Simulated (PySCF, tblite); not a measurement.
Parent: `[CH3:1][CH2:2][n:3]1[cH:4][p:5][c:6]([N:7]([CH3:8])[CH3:9])[cH:10]1` with C1–C2–N3–C4 89°, C7H13N2P.

Computed geometry: GFN2-xTB, gas phase. One conformer each, not checked by frequencies here.

| coordinate of the parent | value |
| --- | --- |
| C1–C2 | 1.529 Å |
| C2–N3 | 1.440 Å |
| N3–C4 | 1.345 Å |
| C4–P5 | 1.718 Å |
| P5–C6 | 1.782 Å |
| C6–N7 | 1.387 Å |
| N7–C8 | 1.444 Å |
| N7–C9 | 1.442 Å |
| C6–C10 | 1.373 Å |
| N3–C10 | 1.362 Å |
| C1–C2–N3 | 111.3° |
| C2–N3–C4 | 123.6° |
| C2–N3–C10 | 123.0° |
| C4–N3–C10 | 113.2° |
| N3–C4–P5 | 114.2° |
| C4–P5–C6 | 88.4° |
| P5–C6–N7 | 123.8° |
| P5–C6–C10 | 110.7° |
| N7–C6–C10 | 125.5° |
| C6–N7–C8 | 117.0° |
| C6–N7–C9 | 115.8° |
| C8–N7–C9 | 115.0° |
| N3–C10–C6 | 113.5° |

Task: How does the shared frame change in `[CH3:1][CH2:2][n:3]1[cH:4][p:5][c:6]([CH3:7])[cH:8]1` with C1–C2–N3–C4 -87°, C6H10NP? Atoms pair as C1 = C1, C2 = C2, N3 = N3, C4 = C4, P5 = P5, C6 = C6, C10 = C8 (parent first).

Result: 
```tsv
parent	relative	value in the relative	change
C1–C2	C1–C2	1.528 Å	-0.001
C2–N3	C2–N3	1.441 Å	+0.001
N3–C4	N3–C4	1.350 Å	+0.005
C4–P5	C4–P5	1.716 Å	-0.002
P5–C6	P5–C6	1.773 Å	-0.009
C6–C10	C6–C8	1.364 Å	-0.009
N3–C10	N3–C8	1.357 Å	-0.005
C1–C2–N3	C1–C2–N3	111.3°	0.0
C2–N3–C4	C2–N3–C4	123.6°	0.0
C2–N3–C10	C2–N3–C8	123.6°	+0.6
C4–N3–C10	C4–N3–C8	112.6°	-0.6
N3–C4–P5	N3–C4–P5	114.2°	0.0
C4–P5–C6	C4–P5–C6	88.3°	-0.1
P5–C6–C10	P5–C6–C8	110.8°	+0.1
N3–C10–C6	N3–C8–C6	114.0°	+0.5
```

Of the parent's bonds, P5–C6 and C6–C10 change most and about equally (-0.009 Å). Bonds of the relative outside the shared frame: C6–C7 1.495 Å. Point group C1 → C1.

Task: How does the shared frame change in `[CH3:1][CH2:2][n:3]1[cH:4][p:5][c:6]([CH:7]([CH3:8])[CH3:9])[cH:10]1` with C1–C2–N3–C4 86°, P5–C6–C7–C8 62°, C8H14NP? Atoms pair as C1 = C1, C2 = C2, N3 = N3, C4 = C4, P5 = P5, C6 = C6, C10 = C10 (parent first).

Result: 
```tsv
parent	relative	value in the relative	change
C1–C2	C1–C2	1.528 Å	-0.001
C2–N3	C2–N3	1.441 Å	+0.001
N3–C4	N3–C4	1.351 Å	+0.006
C4–P5	C4–P5	1.715 Å	-0.003
P5–C6	P5–C6	1.773 Å	-0.009
C6–C10	C6–C10	1.364 Å	-0.009
N3–C10	N3–C10	1.356 Å	-0.006
C1–C2–N3	C1–C2–N3	111.4°	+0.1
C2–N3–C4	C2–N3–C4	123.6°	0.0
C2–N3–C10	C2–N3–C10	123.7°	+0.7
C4–N3–C10	C4–N3–C10	112.5°	-0.7
N3–C4–P5	N3–C4–P5	114.3°	+0.1
C4–P5–C6	C4–P5–C6	88.3°	-0.1
P5–C6–C10	P5–C6–C10	110.9°	+0.2
N3–C10–C6	N3–C10–C6	114.0°	+0.5
```

Of the parent's bonds, P5–C6 and C6–C10 change most and about equally (-0.009 Å). Bonds of the relative outside the shared frame: C6–C7 1.500, C7–C8 1.529, C7–C9 1.528 Å. Point group C1 → C1.

Task: How does the shared frame change in `[CH3:1][CH2:2][n:3]1[cH:4][p:5][c:6]([F:7])[cH:8]1` with C1–C2–N3–C4 -88°, C5H7FNP? Atoms pair as C1 = C1, C2 = C2, N3 = N3, C4 = C4, P5 = P5, C6 = C6, C10 = C8 (parent first).

Result: 
```
   parent  relative  value in the relative  change
    C1–C2     C1–C2                1.528 Å  -0.001
    C2–N3     C2–N3                1.443 Å  +0.003
    N3–C4     N3–C4                1.350 Å  +0.005
    C4–P5     C4–P5                1.718 Å   0.000
    P5–C6     P5–C6                1.763 Å  -0.019
   C6–C10     C6–C8                1.365 Å  -0.008
   N3–C10     N3–C8                1.354 Å  -0.008
 C1–C2–N3  C1–C2–N3                 111.3°     0.0
 C2–N3–C4  C2–N3–C4                 123.5°    -0.1
C2–N3–C10  C2–N3–C8                 123.3°    +0.3
C4–N3–C10  C4–N3–C8                 113.0°    -0.2
 N3–C4–P5  N3–C4–P5                 115.0°    +0.8
 C4–P5–C6  C4–P5–C6                  86.6°    -1.8
P5–C6–C10  P5–C6–C8                 113.5°    +2.8
N3–C10–C6  N3–C8–C6                 111.8°    -1.7
```

Of the parent's bonds, P5–C6 changes most (-0.019 Å). Bonds of the relative outside the shared frame: C6–F7 1.347 Å. Point group C1 → C1.

Wall time, on one thread of Arm Neoverse V1 (where recorded): GFN2-xTB geometry optimisation in tblite, 2.4 s. Some hosts were shared with other jobs.
